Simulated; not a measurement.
Isolated molecules relaxed with PBE0-D4/def2-TZVP; ΔE leaves out vibrations. CCSD(T)/CBS adds triple-zeta CCSD(T) − MP2 to the extrapolated MP2 energy (def2 sets, frozen cores). This one scheme is used for every species. DFT in def2-TZVPP. B3LYP here is the variant with VWN-RPA as its local correlation; programs differ in this. HSE06 is defined as in plane-wave codes. Each species was taken in one conformer, which may not be the lowest.

`[CH3][Al]([CH3])[Cl]` + `O=C/C=C\O` → `[CH3][Al-]1([Cl])[O]C=CC=[O+]1` + CH₄  (ligand exchange at the Al–C bond)

```json
{"level": "LDA (SPW92)", "ΔE (kJ/mol)": "-242.5", "difference from CCSD(T)/CBS": "26.1"}
{"level": "PBE-D4", "ΔE (kJ/mol)": "-245.3", "difference from CCSD(T)/CBS": "23.3"}
{"level": "revPBE-D4", "ΔE (kJ/mol)": "-249.8", "difference from CCSD(T)/CBS": "18.8"}
{"level": "BLYP-D4", "ΔE (kJ/mol)": "-261.7", "difference from CCSD(T)/CBS": "6.9"}
{"level": "r2SCAN-D4", "ΔE (kJ/mol)": "-270.2", "difference from CCSD(T)/CBS": "-1.6"}
{"level": "B97M-V", "ΔE (kJ/mol)": "-275.8", "difference from CCSD(T)/CBS": "-7.2"}
{"level": "B3LYP-D4", "ΔE (kJ/mol)": "-272.5", "difference from CCSD(T)/CBS": "-3.9"}
{"level": "HSE06-D4", "ΔE (kJ/mol)": "-259.6", "difference from CCSD(T)/CBS": "9.0"}
{"level": "BHLYP-D4", "ΔE (kJ/mol)": "-290.8", "difference from CCSD(T)/CBS": "-22.2"}
{"level": "CAM-B3LYP-D4", "ΔE (kJ/mol)": "-275.1", "difference from CCSD(T)/CBS": "-6.5"}
{"level": "ωB97X-V", "ΔE (kJ/mol)": "-269.3", "difference from CCSD(T)/CBS": "-0.7"}
{"level": "ωB97M-V", "ΔE (kJ/mol)": "-267.0", "difference from CCSD(T)/CBS": "1.6"}
{"level": "B2PLYP", "ΔE (kJ/mol)": "-266.7", "difference from CCSD(T)/CBS": "1.9"}
{"level": "PBE-QIDH", "ΔE (kJ/mol)": "-268.2", "difference from CCSD(T)/CBS": "0.4"}
{"level": "PBE", "ΔE (kJ/mol)": "-237.0", "difference from CCSD(T)/CBS": "31.6"}
{"level": "revPBE", "ΔE (kJ/mol)": "-232.4", "difference from CCSD(T)/CBS": "36.2"}
{"level": "BLYP", "ΔE (kJ/mol)": "-245.3", "difference from CCSD(T)/CBS": "23.3"}
{"level": "r2SCAN", "ΔE (kJ/mol)": "-267.6", "difference from CCSD(T)/CBS": "1.0"}
{"level": "PBE0", "ΔE (kJ/mol)": "-252.9", "difference from CCSD(T)/CBS": "15.7"}
{"level": "B3LYP", "ΔE (kJ/mol)": "-259.4", "difference from CCSD(T)/CBS": "9.2"}
{"level": "r2SCANh", "ΔE (kJ/mol)": "-270.2", "difference from CCSD(T)/CBS": "-1.6"}
{"level": "r2SCAN0", "ΔE (kJ/mol)": "-274.0", "difference from CCSD(T)/CBS": "-5.4"}
{"level": "HSE06", "ΔE (kJ/mol)": "-252.4", "difference from CCSD(T)/CBS": "16.2"}
{"level": "BHLYP", "ΔE (kJ/mol)": "-279.6", "difference from CCSD(T)/CBS": "-11.0"}
{"level": "CAM-B3LYP", "ΔE (kJ/mol)": "-267.0", "difference from CCSD(T)/CBS": "1.6"}
{"level": "LC-ωPBE", "ΔE (kJ/mol)": "-259.1", "difference from CCSD(T)/CBS": "9.5"}
{"level": "RPA@PBE/def2-TZVPP", "ΔE (kJ/mol)": "-267.9", "difference from CCSD(T)/CBS": "0.7"}
{"level": "HF/def2-SVP", "ΔE (kJ/mol)": "-304.6", "difference from CCSD(T)/CBS": "-36.0"}
{"level": "MP2/def2-SVP", "ΔE (kJ/mol)": "-278.4", "difference from CCSD(T)/CBS": "-9.8"}
{"level": "CCSD/def2-SVP", "ΔE (kJ/mol)": "-280.5", "difference from CCSD(T)/CBS": "-11.9"}
{"level": "HF/def2-TZVPP", "ΔE (kJ/mol)": "-299.0", "difference from CCSD(T)/CBS": "-30.4"}
{"level": "MP2/def2-TZVPP", "ΔE (kJ/mol)": "-268.7", "difference from CCSD(T)/CBS": "-0.1"}
{"level": "SCS-MP2/def2-TZVPP", "ΔE (kJ/mol)": "-271.5", "difference from CCSD(T)/CBS": "-2.9"}
{"level": "CCSD/def2-TZVPP", "ΔE (kJ/mol)": "-272.6", "difference from CCSD(T)/CBS": "-4.0"}
{"level": "CCSD(T)/def2-TZVPP", "ΔE (kJ/mol)": "-268.6", "difference from CCSD(T)/CBS": "0.0"}
{"level": "HF/def2-QZVPP", "ΔE (kJ/mol)": "-300.7", "difference from CCSD(T)/CBS": "-32.1"}
{"level": "SCS-MP2/def2-QZVPP", "ΔE (kJ/mol)": "-272.1", "difference from CCSD(T)/CBS": "-3.5"}
{"level": "HF/CBS(def2)", "ΔE (kJ/mol)": "-300.9", "difference from CCSD(T)/CBS": "-32.3"}
{"level": "MP2/CBS(def2)", "ΔE (kJ/mol)": "-268.7", "difference from CCSD(T)/CBS": "-0.1"}
{"level": "CCSD/CBS(def2)", "ΔE (kJ/mol)": "-272.6", "difference from CCSD(T)/CBS": "-4.0"}
{"level": "CCSD(T)/CBS", "ΔE (kJ/mol)": "-268.6", "difference from CCSD(T)/CBS": "0"}
```

Largest T1 diagnostic among the species: 0.018.

The D4 term adds −13.1 kJ/mol with B3LYP and −7.6 kJ/mol with PBE0; it sums over pairs of atoms, weighted by their polarisabilities, and B3LYP, whose exchange is more repulsive, gets the larger term. From BLYP to BHLYP (50 % exact exchange), in def2-TZVPP and without D4, ΔE moves by −34.2 kJ/mol. At CCSD(T), def2-SVP lies −9.4 kJ/mol from the extrapolated value and def2-TZVPP +0.0 kJ/mol.

CCSD(T)/CBS has its own doubt, a few kJ/mol and more with outer-core shells, so smaller differences from it don't rank the levels.

Wall-clock times of runs on species here (5 to 14 atoms): BLYP-D4/def2-TZVPP single point (4 runs), 0.25 to 3.4 s each on 2 threads, plus one NVIDIA H100 GPU for one of the runs; CAM-B3LYP-D4/def2-TZVPP single point (4 runs), 0.35 to 5.5 s each on 2 threads, plus one NVIDIA H100 GPU for one of the runs; BHLYP-D4/def2-TZVPP single point (4 runs), 0.25 to 5.5 s each on 2 threads, plus one NVIDIA H100 GPU for one of the runs; B97M-V/def2-TZVPP single point (4 runs), 1 to 14 s each on 2 threads, plus one NVIDIA H100 GPU for one of the runs; wB97M-V/def2-TZVPP single point (4 runs), 0.9 to 18 s each on 2 threads, plus one NVIDIA H100 GPU for one of the runs; PBE0-D4/def2-TZVP vibrational analysis (4 runs), 1.7 s to 3.2 min each on 2 threads, plus one NVIDIA H100 GPU for one of the runs. The processor was AMD EPYC 7R13 (where recorded). Some hosts and some GPUs were shared, and the program was a development build.
